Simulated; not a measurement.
The structure below was handed to an optimiser as a first guess. Isotetrasilane, multiplicity 3.

```xyz
14

Si    -0.0201     2.1104    -0.6970
Si     0.0578     0.1813     0.5493
Si     1.9501    -1.1613     0.0791
Si    -1.9634    -1.0545     0.3877
H      1.1844     2.9244    -0.6330
H     -0.1838     1.7691    -2.1351
H     -1.1078     3.0151    -0.4174
H      0.1919     0.5964     1.9450
H      3.1856    -0.4246     0.1940
H      1.8569    -1.6395    -1.2675
H      2.0496    -2.3259     0.8848
H     -1.9285    -2.2249     1.2529
H     -3.1255    -0.2504     0.8010
H     -2.1472    -1.5155    -0.9439
```
Charge 0, spin multiplicity 3.

Task: Describe the outcome of relaxing it with PBE0/def2-TZVP, unrestricted.

Result: After 53 energy evaluations the energy has fallen by 2.85 eV and it ends as a complex of H7Si3 + H3Si (closest contact H6···H10 3.3 Å), SMILES [SiH3].[SiH3][SiH][SiH3]. Against the intended bonding: No longer counted as bonds: Si2–Si3 (2.37 → 4.13 Å). The end point (C1): very flat minimum (lowest mode 9 cm⁻¹; its symmetry is not resolved).

Final geometry:
```xyz
14

Si    -0.0903     1.9999    -0.6434
Si    -0.6476     0.3388     0.8867
Si     3.1362    -0.9988    -0.0979
Si    -2.4777    -1.0206     0.4275
H      1.2705     2.5226    -0.3481
H     -0.0989     1.4126    -2.0093
H     -1.0489     3.1401    -0.6113
H     -0.6014     0.8044     2.3024
H      4.4446    -1.5405    -0.5520
H      2.2162    -0.7921    -1.2472
H      2.5221    -1.8717     0.9361
H     -2.4860    -2.1830     1.3551
H     -3.7717    -0.2961     0.5717
H     -2.3672    -1.5154    -0.9703
```

At this level the state lies 3.10 eV above the end found at multiplicity 1. At the end point <S²> = 2.01. Which piece holds the spin is not read from the run. Distances between the pieces and their soft modes are only loosely converged. Bonds are judged by distance (1.2 times the sum of covalent radii, 1.32 for bridging hydrogen, 1.5 where pieces are held stiffly; atoms across a flat four-ring of two O, N, S or halogen bridges, and doubly bridged s-block atoms, are not joined).
